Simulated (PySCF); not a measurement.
The aim was a calculation of trichloroethylene (C$_{2}$HCl$_{3}$), singlet, geometry from GFN2-xTB with CCSD/STO-3G (PySCF).

The PySCF input:
```python
from pyscf import gto, scf, cc

mol = gto.Mole()
mol.atom = '''
Cl
C  1 1.707903
C  2 1.330525 1 122.410292
Cl 3 1.712634 2 123.796700 1 0.000000
Cl 3 1.716926 2 120.838258 1 -180.000000
H  2 1.077920 3 121.993877 4 -180.000000
'''
mol.basis = 'sto-3g'
mol.verbose = 4
mol.spin = 2
mol.build()

mf = scf.UHF(mol)
mf.kernel()

mycc = cc.CCSD(mf)
mycc.kernel()
print('E(CCSD) = %.10f' % mycc.e_tot)
mf.analyze()
```

What the program printed (banner, timings and long lists left out):

```
PySCF version 2.14.0

[INPUT] verbose = 4
[INPUT] num. atoms = 6
[INPUT] num. electrons = 64
[INPUT] charge = 0
[INPUT] spin (= nelec alpha-beta = 2S) = 2
[INPUT] symmetry False subgroup None
[INPUT] Mole.unit = angstrom
[INPUT] Symbol           X                Y                Z      unit          X                Y                Z       unit  Magmom
[...]
nuclear repulsion = 319.664321326833
number of shells = 22
number of NR pGTOs = 114
number of NR cGTOs = 38
basis = sto-3g
ecp = {}

******** <class 'pyscf.scf.uhf.UHF'> ********
method = UHF
initial guess = minao
damping factor = 0
level_shift factor = 0
DIIS = <class 'pyscf.scf.diis.CDIIS'>
diis_start_cycle = 1
diis_space = 8
diis_damp = 0
SCF conv_tol = 1e-09
SCF conv_tol_grad = None
SCF max_cycles = 50
direct_scf = True
direct_scf_tol = 1e-13
number electrons alpha = 33  beta = 31
Set gradient conv threshold to 3.16228e-05
init E= -1439.12779053308

cycle= 1 E= -1438.63854908028  delta_E= 0.489  |g|= 0.367  |ddm|= 3.17
cycle= 2 E= -1438.74429745554  delta_E= -0.106  |g|= 0.178  |ddm|= 0.963
cycle= 3 E= -1438.77031420296  delta_E= -0.026  |g|= 0.0384  |ddm|= 0.334
cycle= 4 E= -1438.77552402514  delta_E= -0.00521  |g|= 0.0239  |ddm|= 0.312
cycle= 5 E= -1438.77822790802  delta_E= -0.0027  |g|= 0.0176  |ddm|= 0.224
cycle= 6 E= -1438.78053573848  delta_E= -0.00231  |g|= 0.0098  |ddm|= 0.318
cycle= 7 E= -1438.78103183001  delta_E= -0.000496  |g|= 0.00557  |ddm|= 0.0971
cycle= 8 E= -1438.78128595348  delta_E= -0.000254  |g|= 0.00354  |ddm|= 0.0892
cycle= 9 E= -1438.78138057991  delta_E= -9.46e-05  |g|= 0.00237  |ddm|= 0.0438
cycle= 10 E= -1438.78145302617  delta_E= -7.24e-05  |g|= 0.00139  |ddm|= 0.0573
cycle= 11 E= -1438.78147942746  delta_E= -2.64e-05  |g|= 0.000889  |ddm|= 0.05
cycle= 12 E= -1438.78148421045  delta_E= -4.78e-06  |g|= 0.000526  |ddm|= 0.016
cycle= 13 E= -1438.78148700066  delta_E= -2.79e-06  |g|= 0.000316  |ddm|= 0.0158
cycle= 14 E= -1438.78148824222  delta_E= -1.24e-06  |g|= 0.000202  |ddm|= 0.0108
cycle= 15 E= -1438.78148874379  delta_E= -5.02e-07  |g|= 9.61e-05  |ddm|= 0.00659
cycle= 16 E= -1438.78148884791  delta_E= -1.04e-07  |g|= 4.04e-05  |ddm|= 0.00451
cycle= 17 E= -1438.78148885705  delta_E= -9.14e-09  |g|= 1.66e-05  |ddm|= 0.000779
cycle= 18 E= -1438.78148885809  delta_E= -1.03e-09  |g|= 6.15e-06  |ddm|= 0.000325
cycle= 19 E= -1438.78148885822  delta_E= -1.3e-10  |g|= 1.54e-06  |ddm|= 5.55e-05
[...]
converged SCF energy = -1438.78148885822  <S^2> = 2.0252625  2S+1 = 3.0167947
E(UCCSD) = -1438.945486729519  E_corr = -0.1639978713000935
E(CCSD) = -1438.9454867295
Total Energy =                       -1438.781488858218836
[...]
[...]
To work with the spin densities directly, `use mulliken_meta_spin()` only printing them here.

 ** Mulliken spin pop alpha/beta on meta-lowdin orthogonal AOs **
 ** Mulliken Spin Density (per AO)  **
spin_pop of  0 Cl 1s        0.00000
spin_pop of  0 Cl 2s        0.00001
spin_pop of  0 Cl 3s        0.00669
spin_pop of  0 Cl 2px       0.00002
spin_pop of  0 Cl 2py       0.00001
spin_pop of  0 Cl 2pz       0.00000
spin_pop of  0 Cl 3px       0.01844
spin_pop of  0 Cl 3py       0.07256
spin_pop of  0 Cl 3pz       0.00105
spin_pop of  1 C 1s       -0.00002
spin_pop of  1 C 2s        0.06433
spin_pop of  1 C 2px       0.02703
spin_pop of  1 C 2py       0.60781
spin_pop of  1 C 2pz       0.03520
spin_pop of  2 C 1s        0.00003
spin_pop of  2 C 2s        0.22645
spin_pop of  2 C 2px       0.20797
spin_pop of  2 C 2py       0.03588
spin_pop of  2 C 2pz       0.01502
spin_pop of  3 Cl 1s        0.00000
spin_pop of  3 Cl 2s        0.00000
spin_pop of  3 Cl 3s        0.00302
spin_pop of  3 Cl 2px       0.00001
spin_pop of  3 Cl 2py       0.00000
spin_pop of  3 Cl 2pz       0.00001
spin_pop of  3 Cl 3px       0.01326
spin_pop of  3 Cl 3py       0.01715
spin_pop of  3 Cl 3pz      -0.00999
spin_pop of  4 Cl 1s        0.00000
spin_pop of  4 Cl 2s        0.00003
spin_pop of  4 Cl 3s        0.04805
spin_pop of  4 Cl 2px       0.00017
spin_pop of  4 Cl 2py       0.00002
spin_pop of  4 Cl 2pz      -0.00000
spin_pop of  4 Cl 3px       0.38054
spin_pop of  4 Cl 3py       0.26656
spin_pop of  4 Cl 3pz       0.00121
spin_pop of  5 H 1s       -0.03852
 ** Mulliken Spin Density (per atom)  **
spin density of  0 Cl =      0.09877
spin density of  1 C =      0.73436
spin density of  2 C =      0.48535
spin density of  3 Cl =      0.02346
spin density of  4 Cl =      0.69657
spin density of  5 H =     -0.03852
 ** Mulliken pop alpha/beta on meta-lowdin orthogonal AOs **
 ** Mulliken pop       alpha | beta **
[...]
In total            33.00000 | 31.00000
 ** Mulliken atomic charges   ( Nelec_alpha | Nelec_beta ) **
charge of  0Cl =     -0.04102  (     8.56989      8.47113 )
charge of  1C =      0.05253  (     3.34091      2.60656 )
charge of  2C =      0.05768  (     3.21384      2.72848 )
charge of  3Cl =     -0.03285  (     8.52816      8.50470 )
charge of  4Cl =     -0.13290  (     8.91474      8.21817 )
charge of  5H =      0.09657  (     0.43246      0.47098 )
Dipole moment(X, Y, Z, Debye): -0.90277,  0.00000, -2.15031
```

**Question.** Diagnose this run.

**Answer.** The spin was typed as 2, another state of the same parity. The run ends without an error, but with the wrong result: -1438.94549 Eh against -1439.24137 Eh for the correct input (185.7 kcal/mol). This is not the gap to the lowest triplet (π→π*), which is much smaller: the UHF settled on a higher, π→σ* triplet, with one unpaired electron in the out-of-plane (py) orbitals and the other in the molecular plane, mostly on one C–Cl bond. Signs: electrons (alpha, beta) 33, 31 in place of 32, 32; <S^2> 2.03 in place of 0.00. Mend: spin=0.
```diff
 mol.basis = 'sto-3g'
-mol.spin = 2
 mol.build()
-mf = scf.UHF(mol)
+mf = scf.RHF(mol)
 mf.kernel()
```
